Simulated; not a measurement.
RuCp(C5H4tBu) (C14H18Ru). Charge 0, multiplicity 1. Geometry r2SCAN-D4/def2-SVP.

```tsv
atom	x (Å)	y (Å)	z (Å)
C1	1.9412	1.6375	-2.3482
C2	1.2791	0.3941	-2.6276
C3	1.7892	-0.5938	-1.7185
C4	2.7615	0.0403	-0.8730
C5	2.8568	1.4191	-1.2637
C6	-0.7682	0.2579	0.6970
C7	-1.2403	-1.1681	0.9172
C8	-0.0871	-2.0495	1.4152
C9	-1.7997	-1.7578	-0.3838
C10	-2.3537	-1.1367	1.9831
C11	-1.3062	1.2060	-0.2477
C12	-0.6713	2.4756	-0.0375
C13	0.2630	2.3281	1.0410
C14	0.2027	0.9678	1.4934
Ru15	0.8296	1.0048	-0.5852
H16	1.7823	2.5805	-2.8736
H17	0.5330	0.2253	-3.4058
H18	1.5055	-1.6471	-1.6922
H19	3.3388	-0.4437	-0.0834
H20	3.5161	2.1671	-0.8205
H21	-0.4341	-3.0861	1.5590
H22	0.3075	-1.6962	2.3815
H23	0.7422	-2.0519	0.6901
H24	-2.6853	-1.2035	-0.7335
H25	-1.0416	-1.7289	-1.1831
H26	-2.1064	-2.8049	-0.2275
H27	-1.9779	-0.7227	2.9328
H28	-2.7345	-2.1532	2.1778
H29	-3.1981	-0.5104	1.6528
H30	-2.0705	0.9997	-0.9970
H31	-0.8684	3.3914	-0.5960
H32	0.9028	3.1116	1.4484
H33	0.7920	0.5474	2.3086
```

In the def2 sets Ru takes a core potential, while STO-3G treats all electrons; there is no spin–orbit coupling. Single mean-field runs in def2-TZVP are fitted with def2-universal-jkfit. Another isomer (singlet) lies 0.33 eV lower at PBE0-D4/def2-TZVP; other spin states weren't run for this one.

Estimate the orbital energies around the gap (eV) with HF/STO-3G, PBE-D4/def2-SVP, r2SCAN-D4/def2-TZVP, PBE0-D4/def2-SVP, ωB97X-V/def2-TZVP.


```json
{"orbital": "HOMO−5", "HF/STO-3G": "-8.08", "PBE-D4/def2-SVP": "-7.01", "r2SCAN-D4/def2-TZVP": "-7.21", "PBE0-D4/def2-SVP": "-8.17", "ωB97X-V/def2-TZVP": "-10.44"}
{"orbital": "HOMO−4", "HF/STO-3G": "-7.56", "PBE-D4/def2-SVP": "-5.87", "r2SCAN-D4/def2-TZVP": "-6.06", "PBE0-D4/def2-SVP": "-6.85", "ωB97X-V/def2-TZVP": "-9.00"}
{"orbital": "HOMO−3", "HF/STO-3G": "-7.34", "PBE-D4/def2-SVP": "-5.73", "r2SCAN-D4/def2-TZVP": "-5.91", "PBE0-D4/def2-SVP": "-6.71", "ωB97X-V/def2-TZVP": "-8.84"}
{"orbital": "HOMO−2", "HF/STO-3G": "-7.03", "PBE-D4/def2-SVP": "-4.69", "r2SCAN-D4/def2-TZVP": "-4.89", "PBE0-D4/def2-SVP": "-6.02", "ωB97X-V/def2-TZVP": "-8.49"}
{"orbital": "HOMO−1", "HF/STO-3G": "-5.39", "PBE-D4/def2-SVP": "-4.67", "r2SCAN-D4/def2-TZVP": "-4.88", "PBE0-D4/def2-SVP": "-5.92", "ωB97X-V/def2-TZVP": "-8.33"}
{"orbital": "HOMO", "HF/STO-3G": "-5.38", "PBE-D4/def2-SVP": "-4.57", "r2SCAN-D4/def2-TZVP": "-4.81", "PBE0-D4/def2-SVP": "-5.90", "ωB97X-V/def2-TZVP": "-8.32"}
{"orbital": "LUMO", "HF/STO-3G": "9.06", "PBE-D4/def2-SVP": "-0.57", "r2SCAN-D4/def2-TZVP": "-0.44", "PBE0-D4/def2-SVP": "0.55", "ωB97X-V/def2-TZVP": "2.41"}
{"orbital": "LUMO+1", "HF/STO-3G": "9.17", "PBE-D4/def2-SVP": "-0.56", "r2SCAN-D4/def2-TZVP": "-0.42", "PBE0-D4/def2-SVP": "0.56", "ωB97X-V/def2-TZVP": "2.60"}
{"orbital": "LUMO+2", "HF/STO-3G": "10.10", "PBE-D4/def2-SVP": "0.41", "r2SCAN-D4/def2-TZVP": "0.56", "PBE0-D4/def2-SVP": "1.35", "ωB97X-V/def2-TZVP": "2.63"}
{"orbital": "LUMO+3", "HF/STO-3G": "10.18", "PBE-D4/def2-SVP": "0.45", "r2SCAN-D4/def2-TZVP": "0.62", "PBE0-D4/def2-SVP": "1.47", "ωB97X-V/def2-TZVP": "2.64"}
{"orbital": "LUMO+4", "HF/STO-3G": "10.18", "PBE-D4/def2-SVP": "0.56", "r2SCAN-D4/def2-TZVP": "0.75", "PBE0-D4/def2-SVP": "1.50", "ωB97X-V/def2-TZVP": "2.64"}
{"orbital": "LUMO+5", "HF/STO-3G": "10.25", "PBE-D4/def2-SVP": "1.06", "r2SCAN-D4/def2-TZVP": "1.17", "PBE0-D4/def2-SVP": "1.87", "ωB97X-V/def2-TZVP": "2.76"}
```

Time and hardware: 5 timed runs behind this (inputs of 33 atoms) took 2.2 to 6 s of wall time each (median 2.7 s), on one NVIDIA H100 GPU, with 2 threads of AMD EPYC 7R13. Among them: PBE0-D4/def2-SVP single point, 2.7 s; PBE-D4/def2-SVP single point, 2.7 s; r2SCAN-D4/def2-TZVP single point, 3.8 s; wB97X-V/def2-TZVP single point, 6 s. Launch command: `dft run in.yaml --threads 2 --pin off --events-out ev --progress --plain --max-ram 22528MiB --backend cuda --devices 0, --max-vram 18GiB`. Each time covers all that its run computed. The hosts and some GPUs were shared, so the times are rough. The program was a development build.
